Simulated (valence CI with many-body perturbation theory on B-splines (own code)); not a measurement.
## E1 line list for Sg93+

Method: relativistic CI+MBPT: three valence electrons over a frozen Dirac-Fock core [Ne], radial functions for each j: 11 s, 11 p, 9 d, 7 f, 5 g, 2 h, 1 i, with the one-electron correlation potential Σ1, the two-electron term Σ2, the three-electron term Σ3, Breit, model QED; selected CI, second order for the rest (own B-spline code, finite nucleus).

The last digits are not significant, and no measured levels were compared; by estimate large intervals hold to a few tenths of a per cent, small ones and those within an open d or f shell to about a per cent.

Lines 201 to 250 of 265 in falling wavelength, among levels below 6080.8 eV, chosen from the strongest by gf and those to the six lowest levels. Wavelengths and rates use the calculated energies. Electric multipoles are in the length gauge, E1 and E2 with the static RPA response of the core. Weak lines are less certain than strong ones. Lines between different terms over intervals too small for the method are left out, as are lines whose strength nearly cancels. The highest levels of a list are the least certain.

Levels are named by their leading jj configuration (3d3/2^4 stands for four electrons in 3d with j = 3/2), which in mixed levels can hold well under half, so a name can repeat and another be missing. Letters in brackets count levels of one name in rising energy.

| λ vac (Å) | Upper | Lower | A (s⁻¹) | log gf | Branch % |
| --- | --- | --- | --- | --- | --- |
| 4.715 | (3s 3p3/2 3d3/2) J=1/2 [b] | (3s 3p1/2 3p3/2) J=3/2 [b] | 7.10e+11 | -2.33 | 0.3 |
| 4.704 | (3s 3p3/2 3d3/2) J=5/2 [c] | (3s 3p1/2 3p3/2) J=5/2 | 2.52e+13 | -0.30 | 12.0 |
| 4.700 | (3p1/2 3p3/2 3d3/2) J=3/2 [b] | (3s 3p1/2 3d3/2) J=3/2 [a] | 1.26e+13 | -0.78 | 7.4 |
| 4.680 | (3s 3p3/2 3d3/2) J=3/2 [b] | (3s 3p1/2 3p3/2) J=3/2 [a] | 4.02e+12 | -1.28 | 2.3 |
| 4.661 | (3s 3d3/2^2) J=5/2 | (3s 3p1/2 3d3/2) J=3/2 [a] | 2.79e+12 | -1.26 | 1.4 |
| 4.650 | (3s 3p3/2 3d3/2) J=5/2 [c] | (3s 3p1/2 3p3/2) J=3/2 [a] | 1.37e+12 | -1.57 | 0.7 |
| 4.624 | (3s 3p3/2 3d3/2) J=1/2 [b] | (3s 3p1/2 3p3/2) J=3/2 [a] | 7.42e+10 | -3.32 | 0.0 |
| 4.186 | (3s 3p3/2 3d5/2) J=5/2 [a] | (3s 3p1/2 3p3/2) J=3/2 [b] | 2.30e+11 | -2.44 | 1.5 |
| 4.157 | (3s 3p3/2 3d5/2) J=3/2 [a] | (3s 3p1/2 3p3/2) J=3/2 [b] | 4.78e+11 | -2.31 | 4.2 |
| 4.156 | (3s 3p3/2 3d5/2) J=5/2 [a] | (3s 3p1/2 3p3/2) J=5/2 | 6.49e+11 | -2.00 | 4.2 |
| 4.140 | (3s 3p3/2 3d5/2) J=7/2 [a] | (3s 3p1/2 3p3/2) J=5/2 | 3.86e+11 | -2.10 | 8.4 |
| 4.127 | (3s 3p1/2 3d5/2) J=3/2 | (3s 3p1/2^2) J=1/2 | 1.65e+12 | -1.77 | 41.1 |
| 4.127 | (3s 3p3/2 3d5/2) J=3/2 [a] | (3s 3p1/2 3p3/2) J=5/2 | 7.90e+09 | -4.09 | 0.1 |
| 4.114 | (3s 3p3/2 3d5/2) J=5/2 [a] | (3s 3p1/2 3p3/2) J=3/2 [a] | 4.96e+09 | -4.12 | 0.0 |
| 4.108 | (3s 3p3/2 3d5/2) J=1/2 | (3s 3p1/2 3p3/2) J=3/2 [b] | 3.94e+11 | -2.70 | 8.6 |
| 4.094 | (3s 3p3/2 3d5/2) J=7/2 [b] | (3s 3p1/2 3p3/2) J=5/2 | 4.97e+11 | -2.00 | 0.5 |
| 4.086 | (3s 3p3/2 3d5/2) J=3/2 [a] | (3s 3p1/2 3p3/2) J=3/2 [a] | 2.40e+11 | -2.62 | 2.1 |
| 4.083 | (3s 3p3/2 3d5/2) J=3/2 [b] | (3s 3p1/2 3p3/2) J=3/2 [b] | 2.02e+08 | -5.70 | 0.0 |
| 4.080 | (3s 3p3/2 3d5/2) J=5/2 [b] | (3s 3p1/2 3p3/2) J=3/2 [b] | 3.60e+11 | -2.27 | 0.4 |
| 4.055 | (3s 3p3/2 3d5/2) J=3/2 [b] | (3s 3p1/2 3p3/2) J=5/2 | 3.41e+11 | -2.47 | 0.4 |
| 4.051 | (3s 3p3/2 3d5/2) J=5/2 [b] | (3s 3p1/2 3p3/2) J=5/2 | 1.27e+11 | -2.73 | 0.1 |
| 4.039 | (3s 3p3/2 3d5/2) J=1/2 | (3s 3p1/2 3p3/2) J=3/2 [a] | 4.50e+08 | -5.66 | 0.0 |
| 4.015 | (3s 3p3/2 3d5/2) J=3/2 [b] | (3s 3p1/2 3p3/2) J=3/2 [a] | 8.43e+09 | -4.09 | 0.0 |
| 4.012 | (3s 3p3/2 3d5/2) J=5/2 [b] | (3s 3p1/2 3p3/2) J=3/2 [a] | 8.51e+10 | -2.91 | 0.1 |
| 3.966 | (3p1/2 3p3/2 3d3/2) J=5/2 [a] | (3s^2 3p3/2) J=3/2 | 1.34e+10 | -3.72 | 0.0 |
| 3.946 | (3p1/2 3p3/2 3d3/2) J=3/2 [a] | (3s^2 3p3/2) J=3/2 | 4.80e+08 | -5.35 | 0.0 |
| 3.930 | (3p1/2 3d3/2^2) J=5/2 | (3s 3p1/2 3p3/2) J=3/2 [b] | 4.61e+10 | -3.19 | 0.3 |
| 3.904 | (3p1/2^2 3d3/2) J=3/2 | (3s^2 3p1/2) J=1/2 | 2.22e+10 | -3.69 | 6.0 |
| 3.903 | (3p1/2 3d3/2^2) J=5/2 | (3s 3p1/2 3p3/2) J=5/2 | 1.05e+10 | -3.84 | 0.1 |
| 3.896 | (3s 3d3/2^2) J=3/2 | (3s^2 3p3/2) J=3/2 | 3.65e+09 | -4.48 | 0.0 |
| 3.888 | (3p1/2 3p3/2 3d3/2) J=5/2 [b] | (3s^2 3p3/2) J=3/2 | 5.43e+10 | -3.13 | 0.1 |
| 3.879 | (3p1/2 3p3/2 3d3/2) J=1/2 [b] | (3s^2 3p3/2) J=3/2 | 9.47e+09 | -4.37 | 0.0 |
| 3.867 | (3p1/2 3d3/2^2) J=5/2 | (3s 3p1/2 3p3/2) J=3/2 [a] | 6.69e+09 | -4.05 | 0.0 |
| 3.848 | (3p1/2 3p3/2 3d3/2) J=3/2 [b] | (3s^2 3p3/2) J=3/2 | 1.21e+10 | -3.97 | 0.0 |
| 3.840 | (3p1/2 3d3/2^2) J=1/2 | (3s 3p1/2 3p3/2) J=3/2 [b] | 5.57e+09 | -4.61 | 0.0 |
| 3.837 | (3p1/2 3d3/2^2) J=3/2 | (3s 3p1/2 3p3/2) J=3/2 [b] | 3.05e+10 | -3.57 | 0.0 |
| 3.822 | (3s 3d3/2^2) J=5/2 | (3s^2 3p3/2) J=3/2 | 2.08e+10 | -3.56 | 0.0 |
| 3.811 | (3p1/2 3d3/2^2) J=3/2 | (3s 3p1/2 3p3/2) J=5/2 | 9.21e+08 | -5.10 | 0.0 |
| 3.776 | (3p1/2 3d3/2^2) J=3/2 | (3s 3p1/2 3p3/2) J=3/2 [a] | 1.76e+09 | -4.82 | 0.0 |
| 3.452 | (3p1/2 3p3/2 3d5/2) J=5/2 [a] | (3s^2 3p3/2) J=3/2 | 7.71e+08 | -5.08 | 0.0 |
| 3.420 | (3s 3d3/2 3d5/2) J=5/2 [a] | (3s^2 3p3/2) J=3/2 | 1.20e+09 | -4.90 | 0.0 |
| 3.419 | (3p1/2 3p3/2 3d5/2) J=1/2 | (3s^2 3p3/2) J=3/2 | 4.09e+09 | -4.84 | 0.0 |
| 3.409 | (3s 3d3/2 3d5/2) J=3/2 [a] | (3s^2 3p3/2) J=3/2 | 3.81e+08 | -5.58 | 0.0 |
| 3.377 | (3s 3d3/2 3d5/2) J=5/2 [b] | (3s^2 3p3/2) J=3/2 | 5.15e+09 | -4.28 | 0.0 |
| 3.365 | (3s 3d3/2 3d5/2) J=3/2 [b] | (3s^2 3p3/2) J=3/2 | 4.73e+09 | -4.49 | 0.0 |
| 3.353 | (3s 3d3/2 3d5/2) J=1/2 | (3s^2 3p3/2) J=3/2 | 1.98e+10 | -4.18 | 0.0 |
| 2.616 | (3p1/2 3p3/2^2) J=3/2 | (3s 3p1/2^2) J=1/2 | 1.90e+09 | -5.11 | 0.0 |
| 2.606 | (3s 3p3/2 3d3/2) J=3/2 [a] | (3s 3p1/2^2) J=1/2 | 9.13e+09 | -4.43 | 0.0 |
| 2.600 | (3p1/2 3p3/2^2) J=1/2 | (3s 3p1/2^2) J=1/2 | 3.70e+10 | -4.13 | 0.0 |
| 2.596 | (3s 3p3/2^2) J=1/2 | (3s^2 3p1/2) J=1/2 | 3.80e+10 | -4.11 | 0.1 |

Timing: the run behind this took 99 s (wall time) on one thread of Arm Neoverse V1. The host was shared, so the time is rough.
